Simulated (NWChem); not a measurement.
```csv
,SMILES,formula,geometry optimised at
A,C[O][Be][Cl],CH3BeClO,PBE0/def2-SVP
B,C[O][Be][I],CH3BeIO,PBE0/def2-SVP
C,[Be]([O]C)[Br],CH3BeBrO,PBE0/def2-SVP
D,[O](C)[Be][F],CH3BeFO,PBE0/def2-SVP
```

### Question
Rank by vertical ionisation energy (ΔSCF), lowest first, as NWChem gives it at B3LYP/def2-SVP; def2 core potentials past Kr. Flexible species stand in one conformer each, which need not be the lowest.

### Answer
B (9.69 eV), C (10.26 eV), A (10.58 eV), D (11.02 eV)
